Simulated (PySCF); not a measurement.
Stepwise substitution at one centre (Ga N(CH3)2-I). Gas-phase values, no solvent. One relaxed conformer stands for each flexible species; it need not be the lowest. Strings in code marks are SMILES.

The numbers are results of ωB97X-D3(BJ)/def2-TZVP // PBE0-D3(BJ)/def2-SVP (PySCF 2.14.0), not measurements. Excitations are Tamm–Dancoff values on a coarser integration grid. The basis has no diffuse functions, so Rydberg states are missing or too high.

```tsv
species	HOMO–LUMO gap (eV)	HOMO (eV)	T1 excitation (TDA) (eV)	S1 oscillator strength
0 of 3 N(CH3)2 replaced by I (`[N](C)(C)[Ga]([N](C)C)[N](C)C`)	…	-8.18	5.24	…
2 of 3 N(CH3)2 replaced by I (`[Ga]([N](C)C)([I])[I]` (C–N–Ga–I torsion 0°))	9.51	…	4.54	0.001
3 of 3 N(CH3)2 replaced by I (`[I][Ga]([I])[I]`)	9.39	-10.05	4.35	0.000
```

Task: Some entries are withheld; supply them.

Result: 
- 0 of 3 N(CH3)2 replaced by I (`[N](C)(C)[Ga]([N](C)C)[N](C)C`), HOMO–LUMO gap (eV): 10.55
- 0 of 3 N(CH3)2 replaced by I (`[N](C)(C)[Ga]([N](C)C)[N](C)C`), S1 oscillator strength: 0.000
- 2 of 3 N(CH3)2 replaced by I (`[Ga]([N](C)C)([I])[I]` (C–N–Ga–I torsion 0°)), HOMO (eV): -9.14
